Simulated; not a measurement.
Values are calculated unless marked as measured or tabulated.
At IV, 82 electrons, occupied as [Xe] 4f13 5d9 6s2 6p4 (not the ground configuration).

Level of theory: non-relativistic Kohn-Sham, PBE, spin-polarised, spherical densities, point nucleus; open shells are filled with parallel spins first (spin-orbit coupling, left out, can overturn this in heavy ions); relativity is left out, which matters for an element this heavy (a radial shooting solver on a logarithmic mesh with Libxc functionals).

Energy parts (hartree):
total: -21258.4351
kinetic: 21253.8163
electron-nucleus: -50371.1331
Hartree: 8240.1166
exchange-correlation: -381.2349

Orbitals (lengths in bohr, moments of r in powers of bohr; r(90%) holds 90 % of the orbital's charge):
orbital  occ.  eigenvalue (hartree)       <r^4>      <r>   <1/r>  r(90%)
1s up       1             -3131.758   4.513e-07  0.01780   84.45  0.0316
1s down     1             -3131.756   4.513e-07  0.01780   84.45  0.0316
2s up       1             -534.5021  0.00007168  0.07475   19.95   0.114
2s down     1             -534.4922  0.00007167  0.07475   19.95   0.114
2p up       3             -515.5621  0.00004466  0.06310   19.99   0.102
2p down     3             -515.5539  0.00004466  0.06310   19.99   0.102
3s up       1             -131.5870    0.002370   0.1874   7.790   0.273
3s down     1             -131.5372    0.002369   0.1874   7.791   0.273
3p up       3             -122.5035    0.002076   0.1781   7.749   0.265
3p down     3             -122.4578    0.002075   0.1781   7.751   0.265
3d up       5             -105.5440    0.001354   0.1549   7.689   0.239
3d down     5             -105.5089    0.001352   0.1549   7.690   0.239
4s up       1             -32.12172     0.04851   0.4050   3.477   0.577
4s down     1             -32.06489     0.04854   0.4051   3.476   0.577
4p up       3             -28.06770     0.05093   0.4062   3.396   0.586
4p down     3             -28.01036     0.05096   0.4063   3.395   0.586
4d up       5             -20.56294     0.05587   0.4066   3.233   0.602
4d down     5             -20.50363     0.05593   0.4068   3.232   0.602
4f up       7             -10.33088     0.06724   0.4035   2.961   0.629
4f down     6             -10.26621     0.06744   0.4038   2.959   0.630
5s up       1              -7.19859      0.9749   0.8631   1.556    1.22
5s down     1              -7.14920      0.9758   0.8634   1.555    1.22
5p up       3              -5.73105       1.243   0.9102   1.463    1.30
5p down     3              -5.68229       1.242   0.9104   1.462    1.30
5d up       5              -3.24189       2.406    1.049   1.248    1.54
5d down     4              -3.19325       2.391    1.048   1.248    1.53
6s up       1              -1.73144       24.66    1.941  0.6595    2.74
6s down     1              -1.66545       25.14    1.945  0.6596    2.75
6p up       3              -1.33655       39.04    2.166  0.5870    3.08
6p down     1              -1.27194       40.91    2.183  0.5833    3.12

The highest occupied level is 6p down at -34.611 eV. Virial ratio -V/T = 2.00022. The spin density at the nucleus is -1.207 e/bohr^3 (1s -0.181, 2s -0.444, 3s -1.935, 4s 1.229, 5s 0.410, 6s -0.286).

The run behind this took 0.33 s on one thread (processor not recorded).
